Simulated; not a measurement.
Sm12+, 50 electrons, occupied as [Kr] 4d10 4f2 5s1.75 5f0.25 (fractional occupations, a model configuration).

Method: Dirac Kohn-Sham, LDA (Slater exchange, Perdew-Wang correlation), spin-unpolarised, spherical densities, finite nucleus; open shells fill j = l - 1/2 first; Fermi nuclear charge, rms radius 5.0819 fm; computed with a radial shooting solver on a logarithmic mesh with Libxc functionals.

Energy parts (eV):
part                      energy
total                 -282581.52
kinetic                306393.61
electron-nucleus      -681027.10
Hartree                 98057.74
exchange-correlation    -6005.77

Orbitals (lengths in bohr, moments of r in powers of bohr; <r^-3> diverges for s and p1/2):
orbital  occ.  eigenvalue (eV)      <r>  <r^-3>  small-component weight
1s1/2       2        -46812.31  0.02276       -                5.30e-02
2s1/2       2        -7840.579  0.09657       -                1.16e-02
2p1/2       2        -7447.312  0.08076       -                1.17e-02
2p3/2       4        -6845.234  0.08739    8881                1.09e-02
3s1/2       2        -1899.070   0.2548       -                3.65e-03
3p1/2       2        -1729.332   0.2443       -                3.60e-03
3p3/2       4        -1607.404   0.2570    1854                3.37e-03
3d3/2       4        -1311.599   0.2286   309.3                3.25e-03
3d5/2       6        -1285.106   0.2326   277.2                3.19e-03
4s1/2       2        -554.3362   0.5714       -                1.19e-03
4p1/2       2        -488.6068   0.5824       -                1.13e-03
4p3/2       4        -460.4540   0.6091   430.3                1.05e-03
4d3/2       4        -351.2249   0.6369   62.58                9.09e-04
4d5/2       6        -345.9684   0.6455   55.57                8.90e-04
5s1/2    1.75        -226.6449    1.179       -                3.90e-04
4f5/2       2        -215.4293   0.7087   9.684                6.35e-04
4f7/2       0        -214.5572   0.7126   9.449                6.29e-04
5p1/2       0        -203.1639    1.240       -                3.58e-04
5p3/2       0        -195.9943    1.283   111.2                3.42e-04
5d3/2       0        -158.3845    1.425   15.55                2.87e-04
5d5/2       0        -157.0739    1.438   13.94                2.83e-04
6s1/2       0        -124.2919    2.049       -                1.88e-04
5f5/2    0.25        -115.3046    1.701   2.631                2.14e-04
5f7/2       0        -115.0617    1.706   2.581                2.13e-04
6f5/2       0         -73.6093    2.876   1.277                1.20e-04
6f7/2       0         -73.4896    2.881   1.253                1.19e-04

The highest occupied level is 5f5/2 at -115.30 eV. The configuration is held as typed, so some empty levels lie below it. The density falls to 0.001 e/bohr^3 at r = 2.49 bohr. The electron density at the nucleus is 5.313e+05 e/bohr^3. Summed over all electrons, <r^2> = 13.96 bohr^2, which gives a Langevin (diamagnetic) susceptibility term of -11.1 x 10^-6 cm^3/mol.

The calculation behind this took 0.15 s on one thread (processor not recorded).
